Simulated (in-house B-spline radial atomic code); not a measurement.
A calculation on Fl²⁺: its settings, and results tabulated from the run. Level of theory: scalar-relativistic (X2C) OLYP, spin-polarised, spherical fractional occupations, Fermi nucleus of rms radius 6.10357 fm; calculated with a B-spline radial code for spherical atoms.

Command:
```bash
python run_scf.py task.json out
```
Settings (nuclear radius in fm, mass in u):
```
Z                114
configuration    [Rn] 5f14 6d10 7s2
hamiltonian      x2c
method           optx,lyp
spin_polarised   True
nucleus          fermi
rms_radius       6.10357
atomic_mass      290.19187
speed_of_light   137.035999084
```

Output (hartree, bohr):
```
 radial grid: 80 intervals, B-splines of order 8, outer radius 60 bohr

 iter        energy (Eh)    residual
    1      -49369.114379    3.51e+00
    2      -49377.377608    3.72e-01
    3      -49378.394312    1.45e-01
    4      -49378.471762    5.69e-02
    5      -49378.477580    1.25e-02
    6      -49378.478663    2.29e-03
    7      -49378.478750    2.58e-04
    8      -49378.478752    1.16e-04
    9      -49378.478753    4.43e-06
   10      -49378.478753    2.56e-07

 total energy                    -49378.47875
 kinetic                           71958.7897
 electron-nucleus                -138123.6860
 Hartree                           17548.2025
 exchange-correlation               -761.7850

 orbital      occ     eigenvalue          <r>       <r^2>       <1/r>       r_max
 1s up      1.000     -7366.4748   0.00840515 0.000108715      247.78    0.003852
 1s down    1.000     -7366.4748   0.00840515 0.000108715      247.78    0.003852
 2s up      1.000     -1512.7333    0.0384964  0.00183716     62.4997     0.03279
 2s down    1.000     -1512.7333    0.0384964  0.00183716     62.4997     0.03279
 2p up      3.000     -1143.0708    0.0392953  0.00192368      33.825     0.02975
 2p down    3.000     -1143.0708    0.0392953  0.00192368      33.825     0.02975
 3s up      1.000      -407.9033     0.103247   0.0123941     20.6816     0.09634
 3s down    1.000      -407.9033     0.103247   0.0123941     20.6816     0.09634
 3p up      3.000      -309.3133     0.112477   0.0148327     13.2842      0.1042
 3p down    3.000      -309.3133     0.112477   0.0148327     13.2842      0.1042
 3d up      5.000      -243.5139     0.105734   0.0130655     11.3328     0.08732
 3d down    5.000      -243.5139     0.105734   0.0130655     11.3328     0.08732
 4s up      1.000      -118.0746     0.221815   0.0558193     8.45109      0.2141
 4s down    1.000      -118.0746     0.221815   0.0558193     8.45109      0.2141
 4p up      3.000       -86.0167     0.248377   0.0702893     5.98643      0.2389
 4p down    3.000       -86.0167     0.248377   0.0702893     5.98643      0.2389
 4d up      5.000       -61.4301     0.259359   0.0773836      5.1567      0.2441
 4d down    5.000       -61.4301     0.259359   0.0773836      5.1567      0.2441
 5s up      1.000       -31.6550     0.437486    0.214393     3.79712      0.4255
 5s down    1.000       -31.6550     0.437486    0.214393     3.79712      0.4255
 5p up      3.000       -20.8514     0.503951    0.285272     2.83699      0.4855
 5p down    3.000       -20.8514     0.503951    0.285272     2.83699      0.4855
 4f up      7.000       -40.2509     0.245979     0.06967     4.75378       0.205
 4f down    7.000       -40.2509     0.245979     0.06967     4.75378       0.205
 5d up      5.000       -11.9367     0.572326    0.370952     2.36378       0.538
 5d down    5.000       -11.9367     0.572326    0.370952     2.36378       0.538
 6s up      1.000        -6.5108     0.884963    0.872238     1.66162       0.837
 6s down    1.000        -6.5108     0.884963    0.872238     1.66162       0.837
 6p up      3.000        -3.5090      1.09462        1.34     1.22228       1.007
 6p down    3.000        -3.5090      1.09462        1.34     1.22228       1.007
 5f up      7.000        -4.1978     0.672852    0.524679     1.92723       0.589
 5f down    7.000        -4.1978     0.672852    0.524679     1.92723       0.589
 6d up      5.000        -1.2051      1.52171     2.64453    0.850036       1.295
 6d down    5.000        -1.2051      1.52171     2.64453    0.850036       1.295
 7s up      1.000        -1.1105      2.09342     4.90723    0.628657       1.862
 7s down    1.000        -1.1105      2.09342     4.90723    0.628657       1.862

 Slater integrals (Eh)
   F0(6d up,6d up)               0.593021
   F2(6d up,6d up)               0.317706
   F4(6d up,6d up)               0.214302
   F0(6d up,6d down)             0.593021
   F2(6d up,6d down)             0.317706
   F4(6d up,6d down)             0.214302
   F0(6d up,7s up)               0.484653
   G2(6d up,7s up)               0.165321
   F0(6d up,7s down)             0.484653
   F0(6d down,6d down)           0.593021
   F2(6d down,6d down)           0.317706
   F4(6d down,6d down)           0.214302
   F0(6d down,7s up)             0.484653
   F0(6d down,7s down)           0.484653
   G2(6d down,7s down)           0.165321
   F0(7s up,7s up)               0.430280
   F0(7s up,7s down)             0.430280
   F0(7s down,7s down)           0.430280
```


One-electron X2C: radii and densities carry no picture-change correction, so inner-shell <1/r> comes out high (for 1s by about 2 % at Z = 33, 5 % at 54, 10 % at 75, 30 % at 118) and <r> low.

Run time: the calculation behind this took 0.33 s of wall time on one thread (processor not recorded).
